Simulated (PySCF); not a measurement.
Two structures of CH8BNS, closed shell, reached by relaxing down either side of one saddle point (PBE0-D4/def2-TZVP). Energies are electronic, without zero-point energy. Computed with PySCF 2.14 with density fitting (its default auxiliary sets; JK sets also for MP2 and CCSD(T)) (basis: def2-TZVPP and def2-QZVPP); correlated methods freeze the cores. Extrapolation: Hartree–Fock as exp(−7.88 √X), correlation as X^−2.97. First:

B1  (-1.161, -0.501, 0.040)
S2  (-0.503, -1.884, 1.151)
H3  (-1.173, -0.768, -1.138)
H4  (-2.225, -0.132, 0.479)
H5  (-0.099, 0.987, 1.189)
N6  (-0.179, 0.794, 0.194)
C7  (1.162, 0.636, -0.386)
H8  (0.378, -2.448, 0.311)
H9  (-0.651, 1.591, -0.228)
H10  (1.642, -0.207, 0.108)
H11  (1.055, 0.412, -1.446)
H12  (1.763, 1.536, -0.252)
(Å)

Second:

```
12
angstrom
B -1.1958 -0.2147 -0.9142
S 0.0328 -1.2000 2.6757
H -0.7698 -1.3177 -1.1103
H -2.3656 0.0341 -0.9476
H -0.4780 -0.3284 1.7899
N -0.3037 0.8029 -0.6242
C 1.1374 0.7037 -0.5556
H 0.0295 -2.1877 1.7676
H -0.6565 1.7347 -0.4663
H 1.4311 -0.3283 -0.7455
H 1.6162 1.3432 -1.3031
H 1.5134 0.9874 0.4315
```

Question: Which bonds change from the first to the second?

Answer: CH₅N ([CH3][NH2]) + BH₃S ([BH2][SH]) → CH₆BN ([BH2][NH][CH3]) + H₂S; bonds formed: S2–H5; dative contacts that become bonds: B1–N6; bonds broken: B1–S2, H5–N6.

Question: Give the saddle point's structure and its height above each. (An estimate is asked for; the value comes from the calculation.)

Answer: Computed: 1.494 eV above the first and 1.037 eV above the second (CCSD(T) at an estimated basis limit (MP2 extrapolated from triple and quadruple zeta, plus CCSD(T) − MP2 in triple zeta)).
```xyz
12
angstrom
B -1.1216 -0.4554 -0.1496
S -0.5985 -1.3865 1.7812
H -0.8196 -1.2800 -0.9663
H -2.2818 -0.2146 0.0337
H -0.0757 -0.0605 1.3519
N -0.1842 0.7191 0.0281
C 1.0506 0.7708 -0.7317
H 0.5011 -2.0282 1.3549
H -0.6395 1.6188 0.0836
H 1.6039 -0.1609 -0.5872
H 0.8801 0.8856 -1.8084
H 1.6849 1.5920 -0.3901
```

The T1 diagnostic stays at or below 0.012.

Labels in which every atom is bracketed show which atoms are joined, not bond orders.

For scale, one of the runs: CCSD(T)/def2-TZVPP, 247 basis functions, launched by `OMP_NUM_THREADS=4 python run.py`. Hardware: 4 CPU threads of an Arm Neoverse V2, shared host. Wall time 17 min; peak host memory 5 GiB.
